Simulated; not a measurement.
The numbers below are computed, except where a source is named.
All-electron atom: Ac XIX in [Xe] 4f14 5d3. Level of theory: Dirac Kohn-Sham, PBE, spin-unpolarised, spherical densities, point nucleus; open shells are shared between the two j in proportion to 2j + 1 (a radial shooting solver on a logarithmic mesh with Libxc functionals).

Spin-orbit splittings of the eigenvalues, e(l+1/2) - e(l-1/2), with zeta = 2 splitting/(2l+1) and mean radii in bohr:

\begin{tabular}{lrrrrr}
shell & occ. & splitting (eV) & zeta (eV) & <r> j=l-1/2 & <r> j=l+1/2 \\ \hline
2p & 6 & 3252 & 2168 & 0.04832 & 0.05814 \\
3p & 6 & 743.4 & 495.6 & 0.1454 & 0.1631 \\
3d & 10 & 153.4 & 61.36 & 0.1409 & 0.1462 \\
4p & 6 & 191.5 & 127.7 & 0.3356 & 0.3709 \\
4d & 10 & 35.68 & 14.27 & 0.3688 & 0.3795 \\
4f & 14 & 9.107 & 2.602 & 0.3708 & 0.3761 \\
5p & 6 & 49.03 & 32.69 & 0.7130 & 0.7756 \\
5d & 3 & 8.405 & 3.362 & 0.8364 & 0.8544 \\
\end{tabular}

Timing: the calculation behind this needed 0.21 s of wall time on one thread (processor not recorded).
